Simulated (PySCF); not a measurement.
**Finite-field polarisability of Al⁻ (aluminium, charge -1)**

[Ne] 3s2 3p2, high-spin 3P determinant. Computed with PySCF 2.14 in aug-cc-pV(Q+d)Z, with the non-relativistic Hamiltonian (point nucleus). Frozen: [Ne]. Energy changes in a uniform field (μhartree):

```json
{"axis": "x", "F (au)": "0.001", "HF": "-91.987", "MP2": "-82.540", "CCSD": "-90.362", "CCSD(T)": "-91.575"}
{"axis": "x", "F (au)": "0.002", "HF": "-368.289", "MP2": "-330.740", "CCSD": "-361.849", "CCSD(T)": "-366.699"}
{"axis": "y", "F (au)": "0.00067", "HF": "-99.402", "MP2": "-87.347", "CCSD": "-93.685", "CCSD(T)": "-94.122"}
{"axis": "y", "F (au)": "0.00134", "HF": "-401.638", "MP2": "-348.797", "CCSD": "-376.361", "CCSD(T)": "-377.789"}
```

By symmetry the remaining axis equals y.

**Question.** Derive α along x at CCSD(T) from the two fields.

**Answer.** With ΔE = −αF²/2 − γF⁴/24, α = −(16 ΔE(F) − ΔE(2F))/(6F²) = 183.1 bohr³.

**Question.** And the mean polarisability at each level?

**Answer.** The components xx, yy, zz at CCSD(T) are 183.1, 418.9, 418.9, the third axis being equal by symmetry to one of the two computed. Means: HF 355.6, MP2 314.6, CCSD 338.1, CCSD(T) 340.3 bohr³.

The polarisability of an anion needs two sets of diffuse s and p functions; this basis lacks them, so these values show the method and not the converged property.

The PySCF run behind this needed 2.1 min of wall time on one thread of Arm Neoverse V1. The host was shared with other jobs. Work shared with other runs, such as the integrals, isn't counted.
